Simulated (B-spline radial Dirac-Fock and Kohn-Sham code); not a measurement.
## Core-hole lifetimes of Sg⁷⁺

System: the Sg⁷⁺ ion, [Rn] 5f13 (tabulated as the ground configuration, which this calculation does not bear out).

Input of the calculation (task.json; shells as n, l, electrons):

```json
{"items": [{
  "Z": 106,
  "q": 7,
  "cfg": [[1, 0, 2], [2, 0, 2], [2, 1, 6], [3, 0, 2], [3, 1, 6], [3, 2, 10], [4, 0, 2], [4, 1, 6], [4, 2, 10], [4, 3, 14], [5, 0, 2], [5, 1, 6], [5, 2, 10], [5, 3, 13], [6, 0, 2], [6, 1, 6]],
  "A": 269,
  "rrms": 5.9666,
  "do": ["binding", "quiet", "decay"],
  "holes": ["K", "L1", "L2", "L3", "M1", "M2", "M3", "M4", "M5", "N1", "N2", "N3", "N4", "N5", "N6", "N7"]
}]}
```

Command: `python xray_run.py task.json out`

Level of theory: one-electron (LDA, Dirac) transition rates at Dirac-Fock energies; a radial finite-basis atomic code.

Partial widths are in eV. Coster-Kronig decay leaves a hole in the same principal shell; its rates are the weakest part of the model, often 1.5 to 2.5 times too large and more for N holes. Holes without an open Auger channel, or with an unreliable SCF state, are not listed.

```csv
hole,radiative,Auger,Coster-Kronig,total,fluorescence yield,lifetime (fs)
K,159,2.82,0,162,0.983,0.00407
L1,5.24,2.47,11.3,19.0,?,?
L2,8.58,3.18,2.50,14.3,0.601,0.0461
L3,6.91,5.44,0,12.4,0.560,0.0533
M1,0.295,2.01,17.8,20.1,0.0147,0.0327
M2,0.291,2.09,14.2,16.5,0.0176,0.0398
M3,0.328,3.36,9.99,13.7,0.0240,0.0481
M4,0.467,4.64,0.365,5.47,0.0853,0.120
M5,0.422,5.04,0,5.46,0.0772,0.120
N1,0.0234,0.753,13.3,14.1,0.00166,0.0467
N2,0.0264,0.804,10.1,11.0,0.00241,0.0600
N3,0.0166,0.969,8.11,9.10,0.00182,0.0724
N4,0.0124,1.11,4.75,5.88,0.00210,0.112
N5,0.00979,1.27,4.41,5.69,0.00172,0.116
```

Problem. What are the fluorescence yield and the lifetime of the L1 hole?

Solution. The yield is the radiative width over the total, 0.275, and the lifetime is ħ/Γ = 0.0346 fs.
